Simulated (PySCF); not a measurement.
Predicted microwave data (PBE0/pcSseg-1 in PySCF (dipole) on a GFN2-xTB geometry, gas phase) for one isomer of C5H8O2:

```
Rotational constants : A = 7280, B = 1631, C = 1500 MHz
Dipole components    : |μa| = 0.13 D, |μb| = 1.64 D, |μc| = 0.00 D
Inertial defect      : -42.39 u·Å²
κ                    : -0.95
```

Question: Which candidate fits, each taken in the one conformer that was computed?
A. `[CH3:1][O:2][C@@H:3]1[CH2:4][CH:5]=[CH:6][O:7]1` with C1–O2–C3–C4 -178°
B. `[CH3:1][CH2:2][C@H:3]1[O:4][CH2:5][C:6]1=[O:7]` with C1–C2–C3–O4 -176°
C. `[CH3:1][O:2][C:3](=[O:4])[CH:5]1[CH2:6][CH2:7]1` with C1–O2–C3–O4 0°, O2–C3–C5–C6 -146°

Answer: C. It is COC(=O)C1CC1, a near-prolate asymmetric top, point group Cs. The candidates at the same level (rigid rotor, commonest isotopes):

```
         SMILES  A (MHz)  B (MHz)  C (MHz)  μa (D)  μb (D)  μc (D)  Δ (u·Å²)  point group                        rotor
CO[C@@H]1CC=CO1     6102     2134     1757    0.02    0.17    0.58    -32.04           C1               asymmetric top
   COC(=O)C1CC1     7280     1631     1500    0.13    1.64    0.00    -42.39           Cs  near-prolate asymmetric top
 CC[C@H]1OCC1=O     4131     2352     1625    0.29    0.85    0.07    -26.24           C1               asymmetric top
```

`CC[C@H]1OCC1=O` has B 44 % too high; `CO[C@@H]1CC=CO1` has B 31 % too high. In the right answer the mirror of this Cs structure is the ab plane, so μc vanishes by symmetry. No structure here is proved a minimum.

Time and hardware: 3 timed runs behind this (PBE0/pcSseg-1 NMR shielding; inputs of 15 atoms) took 14 to 30 s of wall time each, on one thread (processor not recorded).
